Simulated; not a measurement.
Results of a calculation; reference values are marked as such.
Species: the protactinium ion Pa78+. Configuration: [Ne] 3s2 3p1. Code: a radial shooting solver on a logarithmic mesh with Libxc functionals. Model: scalar-relativistic Kohn-Sham, LB94 model potential, spin-polarised, spherical densities, finite nucleus; open shells are filled with parallel spins first (spin-orbit coupling, left out, can overturn this in heavy ions); Fermi nuclear charge, rms radius 5.6995 fm.

Normalised radial functions P(r) = r R(r), r in bohr:

r,3p down
0.001298,0.0343
0.001598,0.0478
0.001983,0.0674
0.002461,0.0949
0.003055,0.1331
0.003761,0.1838
0.004668,0.2554
0.005793,0.3522
0.007132,0.4751
0.008852,0.6393
0.01099,0.8441
0.01353,1.0773
0.01679,1.3433
0.02083,1.6021
0.02586,1.7971
0.03184,1.8464
0.03951,1.6547
0.04904,1.1256
0.06038,0.2707
0.07494,-0.8778
0.093,-2.0290
0.1145,-2.7913
0.1421,-2.9300
0.1764,-2.3853
0.2189,-1.4827
0.2695,-0.6998
0.3345,-0.2234
0.4151,-0.0456

3p down (empty): eigenvalue -10551.0 eV, 1 radial node at r = 0.0637 bohr, <r> = 0.140 bohr, 90 % of the charge inside 0.208 bohr.

Time and hardware: the run behind this took 0.12 s (wall time) on one thread (processor not recorded).
